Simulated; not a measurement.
An input meant for CeN6H18²⁺, that is [Ce(NH3)6]3+ with one electron more (charge 2, singlet; scaled by 0.92).

```yaml
crystal:
  periodic: [false, false, false]
  atoms:
    - {symbol: Ce, position_ang: [0.000613, -0.001638, -0.000375]}
    - {symbol: N, position_ang: [-0.008046, 0.016924, 2.432156]}
    - {symbol: H, position_ang: [0.784836, 0.356428, 2.842196]}
    - {symbol: H, position_ang: [-0.113628, -0.836373, 2.847856]}
    - {symbol: H, position_ang: [-0.697069, 0.538160, 2.839007]}
    - {symbol: N, position_ang: [-0.025751, -0.013728, -2.433003]}
    - {symbol: H, position_ang: [-0.765581, -0.466666, -2.832403]}
    - {symbol: H, position_ang: [0.727048, -0.425057, -2.852656]}
    - {symbol: H, position_ang: [-0.055003, 0.846559, -2.846647]}
    - {symbol: N, position_ang: [2.433363, -0.015292, 0.007950]}
    - {symbol: H, position_ang: [2.846829, 0.845570, 0.005670]}
    - {symbol: H, position_ang: [2.846347, -0.450998, -0.734731]}
    - {symbol: H, position_ang: [2.839631, -0.444302, 0.758249]}
    - {symbol: N, position_ang: [-2.431674, 0.014634, -0.034460]}
    - {symbol: H, position_ang: [-2.830058, 0.549207, -0.718244]}
    - {symbol: H, position_ang: [-2.853426, 0.336173, 0.759737]}
    - {symbol: H, position_ang: [-2.844039, -0.837081, -0.163314]}
    - {symbol: N, position_ang: [0.025508, 2.430678, 0.014007]}
    - {symbol: H, position_ang: [0.326704, 2.831774, 0.826678]}
    - {symbol: H, position_ang: [-0.821107, 2.849160, -0.128084]}
    - {symbol: H, position_ang: [0.579912, 2.843339, -0.645084]}
    - {symbol: N, position_ang: [0.006868, -2.433784, 0.013263]}
    - {symbol: H, position_ang: [-0.143469, -2.847257, -0.834398]}
    - {symbol: H, position_ang: [-0.649269, -2.847074, 0.570737]}
    - {symbol: H, position_ang: [0.820462, -2.839373, 0.305882]}
basis:
  gaussian: {orbitals: def2-mTZVPP}
total_charge: 2
hamiltonian: {xc: {name: HF}}
correlation: {method: mp2, frozen_orbitals: {Ce: 0}}
```

```sh
$ dft run in.yaml --threads 4 --pin off --events-out ev --progress --plain --max-ram 6963MiB
```

It prints (some lines left out):

```
Functional definition: HF
Error: "frozen_orbitals" has no count for N
```

(1) What is wrong with this run?

## Answers

(1) Frozen orbitals are typed for one element alone, and the program wants a count for each (the count typed has to fit that element's core, too). The input was rejected before any iteration.

The calculation behind this (25 atoms in its input) lasted 0.05 s of wall time on 4 threads of Arm Neoverse V2. The host was shared, and the program was a development build.
